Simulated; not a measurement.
Consider the substitution at a C–Sn bond: `F[CH2][SnH2][F]` + `C[SiH2]N` → `C[SiH2]NCF` + `[F][SnH3]`.

Calculated with an electronic-structure code (gas phase, PBE0-D4/def2-TZVP geometries, no zero-point term in ΔE). CCSD(T)/CBS is the MP2 limit (def2-TZVPP, def2-QZVPP) plus CCSD(T) − MP2 in def2-TZVPP, frozen cores. Functionals use def2-TZVPP. B3LYP here is the variant with VWN-RPA as its local correlation; programs differ in this. Elements past krypton have def2 core potentials. For Sn outer-core shells are correlated without core-valence functions, which leaves a few kJ/mol of doubt a bond. Each species was taken in one conformer, which may not be the lowest.

| level | ΔE (kJ/mol) |
| --- | --- |
| B2PLYP | -3.5 |
| B3LYP | -2.3 |

**Question.** What does CCSD(T)/CBS give? (Best estimate.)

**Answer.** Computed: +1.3 kJ/mol. The listed levels differ from it by -4.8, -3.6 kJ/mol.

Largest T1 diagnostic among the species: 0.014.

In def2-TZVPP, CCSD(T) changes the Hartree–Fock value by +5.6 kJ/mol (the triples alone add +0.0 kJ/mol) and MP2 changes it by +8.1 kJ/mol. The D4 term adds −3.3 kJ/mol with B3LYP and −1.9 kJ/mol with PBE0; it sums over pairs of atoms, weighted by their polarisabilities, and B3LYP, whose exchange is more repulsive, gets the larger term.

CCSD(T)/CBS has its own doubt, a few kJ/mol and more with outer-core shells, so smaller differences from it don't rank the levels.

Wall-clock times of runs on species here (5 to 13 atoms): PBE0-D4/def2-TZVPP single point (4 runs), 0.85 to 3.6 s each on 2 to 4 threads; PBE0-D4/def2-TZVP vibrational analysis (3 runs), 22 to 96 s each on 2 threads. They ran on AMD EPYC 9B45 or Arm Neoverse V1 (where recorded). Some hosts were shared with other jobs. The program was a development build.
